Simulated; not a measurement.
A rate constant, worked out

An elementary step of CH6ClOSi (charge -1), closed shell ([CH₆ClOSi ([OH][SiH3][CH2][Cl])]⁻ → [CH₆OSi ([OH][CH2][SiH3]) + Cl]⁻; Cl–C, Si–O broken or loosened, C–O formed or tightened). The start structure is the reactant molecule, and the electronic barrier above it is 1.051 eV by CCSD(T) at an estimated basis limit (MP2 extrapolated from triple and quadruple zeta, plus CCSD(T) − MP2 in triple zeta). Program: an electronic-structure code. Basis: def2-TZVPPD and def2-QZVPPD. Cores are frozen in the correlated methods. Extrapolation: Hartree–Fock as exp(−7.88 √X), correlation as X^−2.97. Harmonic wavenumbers at PBE0-D4/def2-TZVPD, in cm⁻¹:

Start: 106, 173, 278, 298, 463, 537, 563, 661, 705, 755, 822, 851, 991, 1086, 1110, 1113, 1140, 1417, 1595, 2002, 2005, 3051, 3120, 3856.

Saddle: 463i, 131, 190, 241, 340, 363, 472, 585, 671, 755, 778, 835, 877, 989, 1019, 1053, 1066, 1363, 2032, 2116, 2160, 3215, 3321, 3864.

(1) Work out the transition-state-theory rate constant at 400 K from these numbers alone (harmonic vibrations; rotation, path degeneracy and anharmonicity left out), and the Wigner tunnelling factor. Use 1 cm⁻¹ = 1.2398 × 10⁻⁴ eV and k_B = 8.617 × 10⁻⁵ eV/K.

T1 diagnostic: at most 0.018.

Answers

(1) Zero-point energies, half the sums: start 28698/2 cm⁻¹ = 1.7790 eV; saddle, real modes only, 28436/2 cm⁻¹ = 1.7628 eV.
Barrier with zero-point energy: 1.051 + 1.7628 − 1.7790 = 1.0348 eV.
k_BT = 0.03447 eV, so the barrier is 30.02 k_BT.
Vibrational partition functions from the zero-point level, ln q = −Σ ln(1 − exp(−hν/k_BT)): start 3.767, saddle 3.652.
k = (k_BT/h) exp(ln q‡ − ln q) exp(−E0/k_BT), with log₁₀(k_BT/h in s⁻¹) = 12.92: log₁₀ k = 12.92 + (-0.115 − 30.02)/2.3026 = -0.17, so k ≈ 7 × 10^(-1) s⁻¹.
Wigner factor: 1 + (hν‡/k_BT)²/24 = 1 + (1.67)²/24 = 1.12. A change of 1 kcal/mol (0.043 eV) in the barrier would change k by a factor of 3.5 at this temperature.

Labels in which every atom is bracketed show which atoms are joined, not bond orders.

For scale, one of the runs: CCSD(T)/def2-TZVPPD, 278 basis functions, launched by `dft run in.yaml --threads 8 --pin off --events-out ev --progress --plain --max-ram 19148MiB`. Time: 50 s of wall clock on 8 CPU threads of a Oxide Virtual Turin-like; the host was shared. Peak host memory: 7.5 GiB.
